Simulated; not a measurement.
Reactions of `BC=CO[SiH3]`.

Computed with an electronic-structure code on PBE0-D4/def2-TZVP structures; ΔE is electronic, products minus reactants. CCSD(T)/CBS adds triple-zeta CCSD(T) − MP2 to the extrapolated MP2 energy (def2 sets, frozen cores). This one scheme is used for every species. Double bonds are as drawn, so ΔE can hold a change between cis and trans. Functionals use def2-TZVPP. For Br, Ga outer-core shells are correlated without core-valence functions, which leaves a few kJ/mol of doubt a bond. Scalar relativity is left out up to krypton. One conformer a species, not always the lowest.

```
                                                                         reaction  CCSD(T)/CBS(def2) (kcal/mol)
                          `B/C=C/O[SiH3]` + `O=C=CS` → `BC=C=O` + `[SiH3]O/C=C\S`                             ?
                    `B/C=C/O[SiH3]` + `CB[SiH3]` → `CB([SiH3])[SiH3]` + `B/C=C/O`                             ?
                      `B/C=C/O[SiH3]` + `C[SiH2]N` → `C[SiH2]N[SiH3]` + `B/C=C/O`                             ?
`B/C=C/O[SiH3]` + `C[Si@H]1N[C@@H]1[GaH2]` → `B/C=C\O[SiH2][GaH2]` + `C[SiH]1CN1`                           3.2
                          `B/C=C/O[SiH3]` + `C1NCS1` → `[SiH3]N1CSC1` + `B/C=C/O`                           6.6
                                        `B/C=C/O[SiH3]` + H₂ → `BC=C` + `O[SiH3]`                         -14.7
                        `B/C=C/O[SiH3]` + `C=C(O)F` → `C=C(F)O[SiH3]` + `B/C=C/O`                          -3.0
        `B/C=C/O[SiH3]` + `O[SiH](F)[SiH3]` → `F[SiH]([SiH3])O[SiH3]` + `B/C=C/O`                          -7.3
                      `B/C=C/O[SiH3]` + `N=C(O)F` → `O/C(F)=N/[SiH3]` + `B/C=C/O`                           5.5
                                   `B/C=C/O[SiH3]` + HBr → `[SiH3]O/C=C\Br` + BH₃                          26.3
```

(1) Fill in the missing values. (An estimate is asked.)

Largest T1 diagnostic: 0.017, for `BC=C=O`.

Results:

(1) Computed: `B/C=C/O[SiH3]` + `O=C=CS` → `BC=C=O` + `[SiH3]O/C=C\S`: -13.2 kcal/mol; `B/C=C/O[SiH3]` + `CB[SiH3]` → `CB([SiH3])[SiH3]` + `B/C=C/O`: +20.1 kcal/mol; `B/C=C/O[SiH3]` + `C[SiH2]N` → `C[SiH2]N[SiH3]` + `B/C=C/O`: +3.7 kcal/mol.

Wall times of runs on species here (2 to 14 atoms): PBE0-D4/def2-TZVPP single point (26 runs), 0.05 to 4.4 s each on 2 to 4 threads, plus one NVIDIA H100 GPU for 3 of the runs; PBE0-D4/def2-TZVP vibrational analysis (19 runs), 0.15 s to 5 min each on 2 to 4 threads, plus one NVIDIA H100 GPU for 2 of the runs. They ran on various AMD EPYC, Arm Neoverse and Intel Xeon processors (where recorded). Some hosts and some GPUs were shared with other jobs. The program was a development build.
